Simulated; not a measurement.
Consider the redistribution: `CC[NH][GaH2]` + `P[SiH2]Cl` → `[PH2][GaH2]` + `CCN[SiH2]Cl`.

Isolated molecules relaxed with PBE0-D4/def2-TZVP; ΔE leaves out vibrations. CBS: MP2 limit from def2 TZ/QZ plus the TZ coupled-cluster correction, frozen cores. Functionals use def2-TZVPP. For Ga outer-core shells are correlated without core-valence functions, which leaves a few kJ/mol of doubt a bond. Scalar relativity is left out up to krypton. Each species was taken in one conformer, which may not be the lowest.

`CC[NH][GaH2]`:

```xyz
12

C    -0.381    0.171    1.666
C    -0.651   -0.413    0.289
N     0.524   -0.459   -0.550
Ga    0.821    0.444   -2.097
H     0.372   -0.418    2.198
H    -1.290    0.178    2.275
H    -0.010    1.195    1.585
H    -1.410    0.189   -0.219
H    -1.084   -1.416    0.402
H     1.253   -1.046   -0.172
H     2.206    0.226   -2.783
H    -0.351    1.348   -2.596
```

`P[SiH2]Cl`:

Z-matrix (Å, degrees):
```
Si
Cl 1 2.058
P 1 2.245 2 108.1
H 1 1.483 2 107.2 3 -123.8
H 1 1.483 2 108.3 3 117.9
H 3 1.424 1 91.7 2 -171.4
H 3 1.421 1 93.0 2 -77.9
```

`[PH2][GaH2]`:

```xyz
6

P     0.557    0.053   -1.279
Ga   -0.682    0.290    0.654
H     0.566   -1.366   -1.258
H     1.819    0.204   -0.648
H    -0.313    1.433    1.663
H    -1.947   -0.614    0.867
```

`CCN[SiH2]Cl`:

Z-matrix (Å, degrees):
```
C
C 1 1.519
H 1 1.092 2 110.9
H 1 1.094 2 110.8 3 -119.8
H 1 1.093 2 110.8 3 120.6
N 2 1.453 1 113.9 3 59.8
H 2 1.095 1 109.7 3 -61.0
H 2 1.096 1 109.9 3 -177.3
Si 6 1.696 2 124.5 1 -95.7
H 6 1.009 2 113.5 1 61.1
Cl 9 2.077 6 115.2 2 70.6
H 9 1.479 6 108.2 2 -170.8
H 9 1.480 6 108.8 2 -46.7
```

Problem. Is it downhill or uphill in electronic energy at CCSD(T)/CBS, and by how much? (An estimate is asked.)

Solution. The program gave: Downhill: ΔE = -37.1 kJ/mol.

Problem. What do these levels give: revPBE-D4, r2SCAN0-D4, ωB97X-V, r2SCANh, r2SCAN0, RPA@PBE/def2-TZVPP, HF/def2-SVP, CCSD/def2-SVP, HF/def2-TZVPP, CCSD(T)/def2-TZVPP, MP2/def2-QZVPP, HF/CBS(def2)? (Best estimate.)

Solution. The program gave: revPBE-D4 -34.4, r2SCAN0-D4 -44.0, ωB97X-V -40.9, r2SCANh -40.8, r2SCAN0 -43.5, RPA@PBE/def2-TZVPP -34.4, HF/def2-SVP -50.5, CCSD/def2-SVP -34.2, HF/def2-TZVPP -53.2, CCSD(T)/def2-TZVPP -37.8, MP2/def2-QZVPP -37.8, HF/CBS(def2) -53.3 kJ/mol.

Problem. What do rigid-rotor, harmonic-oscillator terms from PBE0-D4/def2-TZVP frequencies (298.15 K, 1 bar) make of the CCSD(T)/CBS value? (Estimate.)

Solution. The program gave: ΔZPE = +0.4 kJ/mol, ΔH = -36.3 kJ/mol, ΔS = 0 J/(mol·K), ΔG = -36.2 kJ/mol.

Largest T1 diagnostic among the species: 0.014.

From r2SCAN to r2SCAN0 (25 % exact exchange), in def2-TZVPP and without D4, ΔE moves by −4.6 kJ/mol. At CCSD(T), def2-SVP lies +5.5 kJ/mol from the extrapolated value and def2-TZVPP −0.6 kJ/mol. In def2-TZVPP, CCSD(T) changes the Hartree–Fock value by +15.4 kJ/mol (the triples alone add +2.5 kJ/mol) and MP2 changes it by +15.0 kJ/mol.

Wall times of runs on species here (6 to 13 atoms): revPBE-D4/def2-TZVPP single point (4 runs), 1.9 to 3.9 s each; PBE0-D4/def2-TZVPP single point (4 runs), 2.8 to 6 s each; r2SCAN0-D4/def2-TZVPP single point (4 runs), 4.8 to 8.5 s each; wB97X-V/def2-TZVPP single point (4 runs), 7.5 to 13 s each; PBE0-D4/def2-TZVP relaxation (4 runs), 19 to 72 s each; PBE0-D4/def2-TZVP vibrational analysis (4 runs), 67 s to 5.7 min each. They ran on 2 to 4 threads of various Arm Neoverse and Intel Xeon processors. The hosts were shared, so the times are rough. The program was a development build.
